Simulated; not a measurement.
Reaction (cleavage of the Si–Ge bond): `C[SiH](F)[GeH3]` + `CCO` → `CCO[SiH](C)F` + GeH₄

Calculated with an electronic-structure code (gas phase, PBE0-D4/def2-TZVP geometries, no zero-point term in ΔE). CBS: MP2 limit from def2 TZ/QZ plus the TZ coupled-cluster correction, frozen cores. DFT in def2-TZVPP. B3LYP here is the variant with VWN-RPA as its local correlation; programs differ in this. For Ge outer-core shells are correlated without core-valence functions, which leaves a few kJ/mol of doubt a bond. Scalar relativity is left out up to krypton. One conformer a species, not always the lowest.

`C[SiH](F)[GeH3]`:

```xyz
11

C     1.520   -0.162   -0.851
Si    0.502    0.002    0.695
F     0.736   -1.301    1.610
Ge   -1.829    0.177    0.231
H     1.408    0.733   -1.469
H     2.579   -0.276   -0.606
H     1.207   -1.026   -1.442
H     0.955    1.174    1.492
H    -2.097    1.442   -0.606
H    -2.323   -1.036   -0.576
H    -2.657    0.273    1.522
```

`CCO`:

Z-matrix (Å, degrees):
```
C
C 1 1.513
H 1 1.092 2 110.6
H 1 1.093 2 110.8 3 120.4
H 1 1.095 2 111.1 3 -120.1
O 2 1.413 1 112.9 3 56.8
H 2 1.099 1 110.2 3 -178.8
H 2 1.093 1 110.3 3 -60.9
H 6 0.961 2 108.2 1 58.8
```

`CCO[SiH](C)F`:

```xyz
15

C    -0.446    2.054   -1.389
C     0.257    1.046   -0.516
O    -0.279   -0.242   -0.765
Si    0.125   -1.616    0.010
C    -0.021   -1.483    1.852
F     1.651   -1.985   -0.315
H    -1.516    2.068   -1.174
H    -0.043    3.054   -1.214
H    -0.311    1.806   -2.444
H     0.129    1.306    0.542
H     1.333    1.043   -0.727
H    -0.726   -2.671   -0.577
H    -1.041   -1.217    2.141
H     0.659   -0.726    2.253
H     0.228   -2.437    2.322
```

GeH₄:

```xyz
5

Ge    0.000    0.000    0.000
H    -0.916   -0.362    1.176
H     1.459    0.009    0.473
H    -0.374    1.390   -0.531
H    -0.169   -1.037   -1.118
```

| level | ΔE (kJ/mol) | difference from CCSD(T)/CBS |
| --- | --- | --- |
| PBE0-D4 | -97.2 | 12.4 |
| B3LYP-D4 | -110.6 | -1.0 |
| B2PLYP | -113.3 | -3.7 |
| PBE | -88.5 | 21.1 |
| PBE0 | -95.6 | 14.0 |
| CCSD/def2-TZVPP | -113.9 | -4.3 |
| HF/def2-QZVPP | -132.0 | -22.4 |
| MP2/def2-QZVPP | -115.3 | -5.7 |
| SCS-MP2/def2-QZVPP | -118.2 | -8.6 |
| CCSD/CBS(def2) | -111.3 | -1.7 |
| CCSD(T)/CBS | -109.6 | 0 |

Largest T1 diagnostic among the species: 0.012.

From PBE to PBE0 (25 % exact exchange), in def2-TZVPP and without D4, ΔE moves by −7.1 kJ/mol. In def2-TZVPP, CCSD(T) changes the Hartree–Fock value by +17.8 kJ/mol (the triples alone add +1.7 kJ/mol) and MP2 changes it by +13.9 kJ/mol.

CCSD(T)/CBS has its own doubt, a few kJ/mol and more with outer-core shells, so smaller differences from it don't rank the levels.

Wall-clock times of runs on species here (5 to 15 atoms): PBE0-D4/def2-TZVPP single point (4 runs), 0.7 to 4.1 s each on 2 to 4 threads, plus one NVIDIA H100 GPU for one of the runs; B3LYP-D4/def2-TZVPP single point (4 runs), 0.95 to 5.5 s each on 2 to 4 threads, plus one NVIDIA H100 GPU for one of the runs; MP2/def2-QZVPP single point (3 runs), 4.4 to 27 s each on 2 to 4 threads, plus one NVIDIA H100 GPU for one of the runs; PBE0-D4/def2-TZVP relaxation (4 runs), 2.5 to 98 s each on 2 to 4 threads, plus one NVIDIA H100 GPU for one of the runs; CCSD(T)/def2-QZVPP single point, 33 s on 2 threads; PBE0-D4/def2-TZVP vibrational analysis (3 runs), 17 s to 3 min each on 2 to 4 threads. They ran on AMD EPYC 7R13 or Intel Xeon Platinum 8259CL (where recorded). Some hosts and some GPUs were shared with other jobs. The program was a development build.
